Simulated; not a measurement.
```xyz
7

C    -0.274    0.233    1.225
N     0.396    0.184    0.175
B     0.327   -0.200   -1.171
F     0.708   -1.410   -1.555
F    -0.009    0.670   -2.112
H    -1.314   -0.108    1.294
H     0.165    0.631    2.145
```

The species carries charge 0 and has multiplicity 1.

List the r2SCAN/def2-TZVPP orbital energies in eV. (Best estimate.)

The program gave: Occupied: -666.51, -666.50, -385.82, -275.34, -183.15, -32.38, -31.63, -24.50, -17.37, -14.44, -13.60, -13.35, -12.60, -11.83, -10.70, -10.65, -10.36, -9.22, -6.79. Lowest empty: -2.28, 0.24, 1.42, 2.16, 3.27, 3.36, 3.86, 4.15.
